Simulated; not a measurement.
A set of 12 reactions (redistribution), with CCSD(T)/CBS values in kJ/mol:

```csv
reaction,ΔE
`[BH2][GaH][SiH3]` + `BCC(C)C` → `BCC(B)C` + `[CH3][GaH][SiH3]`,-51.7
`[SiH3][GeH2][GeH2][GeH3]` + `C=C[N]([GeH3])[SiH2]Cl` → `[GeH3][GeH2][GeH2][GeH3]` + `C=CN([SiH3])[SiH2]Cl`,-40.1
`OBO` + `C=C[SiH2]O[SiH3]` → `OB(O)O[SiH3]` + `C=C[SiH3]`,-12.5
`C[O][Ti]([F])([F])[SeH]` + `F[SiH]` → `[F][Ti]([F])([F])[SeH]` + `CO[SiH]`,10.1
`[NH2][Zn][AlH][F]` + `BO[SiH3]` → `[F][AlH][O][SiH3]` + `[BH2][Zn][NH2]`,24.5
`[AlH2][SiH2][SiH3]` + `C[SiH2]N[SiH2]F` → `F[SiH2]N[SiH3]` + `C[SiH2][SiH2][AlH2]`,9.0
`O[SiH](O)/C=C\[SiH2]F` + `C[O][GeH3]` → `CO[SiH2]F` + `O[SiH](O)/C=[CH]\[GeH3]`,-69.5
`C=N[SiH2]F` + `FBN[SiH3]` → `C=N[SiH2]N[SiH3]` + `FBF`,49.9
`CO[SiH2]S[SiH2]O` + `[OH][GaH][SiH2]F` → `O[SiH2][GaH][OH]` + `CO[SiH2]S[SiH2]F`,9.2
`C#CBN` + `[F][Ga]([F])[Cl]` → `NBCl` + `C#[C][Ga]([F])[F]`,24.7
`[CH3][GeH2][SiH2]Cl` + `[SiH3][CH2][AlH][Cl]` → `[CH3][GeH2][AlH][Cl]` + `[SiH3]C[SiH2]Cl`,-6.5
`[CH3][Ge]([F])([F])[Br]` + `B[SiH2]F` → `[F][Ge]([F])([F])[Br]` + `B[SiH2]C`,95.7
```

Calculated with an electronic-structure code (gas phase, PBE0-D4/def2-TZVP geometries, no zero-point term in ΔE). CCSD(T)/CBS is the MP2 limit (def2-TZVPP, def2-QZVPP) plus CCSD(T) − MP2 in def2-TZVPP, frozen cores. This one scheme is used for every species. Double bonds are as drawn, so ΔE can hold a change between cis and trans. Functionals use def2-TZVPP. B3LYP here is the variant with VWN-RPA as its local correlation; programs differ in this. For Br, Ga, Ge, Se, Ti outer-core shells are correlated without core-valence functions, which leaves a few kJ/mol of doubt a bond. Scalar relativity is left out up to krypton. Each species was taken in one conformer, which may not be the lowest.

Give the mean, mean absolute and largest difference (level minus CCSD(T)/CBS, kJ/mol) for: PBE-D4, PBE0-D4, B3LYP-D4, B2PLYP, PBE, r2SCAN, B3LYP, HF/def2-TZVPP, MP2/def2-TZVPP, SCS-MP2/def2-TZVPP, CCSD(T)/def2-TZVPP, HF/def2-QZVPP, SCS-MP2/def2-QZVPP, HF/CBS(def2). (An estimate is asked.)

Computed: 
| level | mean | mean absolute | largest |
| --- | --- | --- | --- |
| PBE-D4 | -1.2 | 7.4 | -17.7 |
| PBE0-D4 | -1.2 | 5.6 | -13.2 |
| B3LYP-D4 | 1.2 | 3.8 | 10.0 |
| B2PLYP | 0.3 | 2.5 | -5.9 |
| PBE | -0.8 | 7.8 | -18.3 |
| r2SCAN | -2.0 | 5.4 | -18.1 |
| B3LYP | 1.8 | 5.0 | 13.4 |
| HF/def2-TZVPP | 4.5 | 8.2 | 56.9 |
| MP2/def2-TZVPP | -3.1 | 3.4 | -17.8 |
| SCS-MP2/def2-TZVPP | -1.2 | 1.7 | -6.0 |
| CCSD(T)/def2-TZVPP | -1.4 | 2.0 | -8.3 |
| HF/def2-QZVPP | 4.5 | 8.1 | 56.0 |
| SCS-MP2/def2-QZVPP | -0.4 | 1.2 | -5.2 |
| HF/CBS(def2) | 4.5 | 8.1 | 55.8 |

The largest T1 diagnostic in the set is 0.023, for `[F][Ti]([F])([F])[SeH]` (customary mark 0.02).

CCSD(T)/CBS is a level of theory with its own doubt, and the functionals carry their triple-zeta basis error, so these figures describe this set and don't rank the functionals.

Wall-clock times of runs on species here (3 to 16 atoms): PBE-D4/def2-TZVPP single point (48 runs), 0.45 to 24 s each on 2 to 4 threads, plus one NVIDIA H100 GPU for 9 of the runs; B3LYP-D4/def2-TZVPP single point (48 runs), 0.5 to 12 s each on 2 to 4 threads, plus one NVIDIA H100 GPU for 9 of the runs; PBE0-D4/def2-TZVP relaxation (48 runs), 3 s to 1.9 min each on 2 to 4 threads, plus one NVIDIA H100 GPU for 11 of the runs; PBE0-D4/def2-TZVP vibrational analysis (35 runs), 3.7 s to 5.2 min each on 2 to 4 threads, plus one NVIDIA H100 GPU for 4 of the runs. They ran on various AMD EPYC, Arm Neoverse and Intel Xeon processors (where recorded). Some hosts and some GPUs were shared, so the times are rough. The program was a development build.
